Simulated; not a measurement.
`N=[CH][AlH][NH2]` + `CBr` → `[NH2][AlH][CH2]Br` + `C=N`  (formal exchange of groups at the Al–C bond)

Calculated with an electronic-structure code (gas phase, PBE0-D4/def2-TZVP geometries, no zero-point term in ΔE). CBS: MP2 limit from def2 TZ/QZ plus the TZ coupled-cluster correction, frozen cores. This one scheme is used for every species. Functionals use def2-TZVPP. For Br outer-core shells are correlated without core-valence functions, which leaves a few kJ/mol of doubt a bond. Scalar relativity is left out up to krypton. Each species was taken in one conformer, which may not be the lowest. Close contacts that the SMILES don't draw, and that count in the energies: Br···Al 2.84 Å in `[NH2][AlH][CH2]Br`.

`N=[CH][AlH][NH2]`:

```xyz
9

N     2.033    0.922    0.599
C     1.087    0.625   -0.206
Al   -0.418   -0.361    0.607
N    -1.765   -0.826   -0.441
H     2.792    1.431    0.135
H     1.147    0.916   -1.270
H    -0.461   -0.745    2.137
H    -2.580   -1.331   -0.133
H    -1.834   -0.631   -1.427
```

`CBr`:

```xyz
5

C     0.015   -0.093   -0.160
Br   -0.141    0.875    1.506
H     0.926   -0.683   -0.120
H     0.058    0.633   -0.966
H    -0.858   -0.732   -0.259
```

`[NH2][AlH][CH2]Br`:

```xyz
9

N    -0.757    0.301    1.597
Al   -0.535   -0.509    0.044
C     0.611    0.340   -1.296
Br    2.134   -0.860   -0.852
H    -0.328    1.170    1.871
H    -1.251   -0.101    2.377
H    -1.272   -1.872   -0.255
H     0.980    1.350   -1.131
H     0.419    0.181   -2.354
```

`C=N`:

Cartesian coordinates in Å:
```
C 0.125 -0.042 -0.367
N -0.159 -0.488 0.777
H 0.031 1.007 -0.672
H 0.492 -0.735 -1.127
H -0.489 0.259 1.389
```

```csv
level,ΔE (kJ/mol)
LC-ωPBE,-11.5
RPA@PBE/def2-TZVPP,-12.8
CCSD(T)/def2-SVP,-11.2
SCS-MP2/def2-TZVPP,-12.4
```

Problem. What does CCSD(T)/CBS give? (Estimate.)

Solution. The program gave: -14.1 kJ/mol. The listed levels differ from it by 2.6, 1.3, 2.9, 1.7 kJ/mol.

Largest T1 diagnostic among the species: 0.012.

Leaving LDA and LC-ωPBE aside and taking each functional with its dispersion term where it has one, the values, not all of them listed here, spread over 7.2 kJ/mol, from r2SCAN0-D4 to BLYP-D4. LDA lies −4.2 kJ/mol from PBE without D4. From BLYP to BHLYP (50 % exact exchange), in def2-TZVPP and without D4, ΔE moves by −3.5 kJ/mol. In def2-TZVPP, CCSD(T) changes the Hartree–Fock value by −5.8 kJ/mol (the triples alone add −1.2 kJ/mol) and MP2 changes it by −6.9 kJ/mol.

CCSD(T)/CBS has its own doubt, a few kJ/mol and more with outer-core shells, so smaller differences from it don't rank the levels.

Wall-clock times of runs on species here (5 to 9 atoms): BLYP-D4/def2-TZVPP single point (4 runs), 0.9 to 1.8 s each; CCSD(T)/def2-SVP single point (4 runs), 0.6 to 3.4 s each; LC-wPBE/def2-TZVPP single point (2 runs), 1.6 to 2.1 s each; r2SCAN0-D4/def2-TZVPP single point (4 runs), 2 to 4 s each; CCSD(T)/def2-TZVPP single point (4 runs), 2.5 to 61 s each; PBE0-D4/def2-TZVP vibrational analysis (4 runs), 11 to 90 s each. They ran on 2 to 4 threads of Arm Neoverse V2 (where recorded). Some hosts were shared, so the times are rough. The program was a development build.
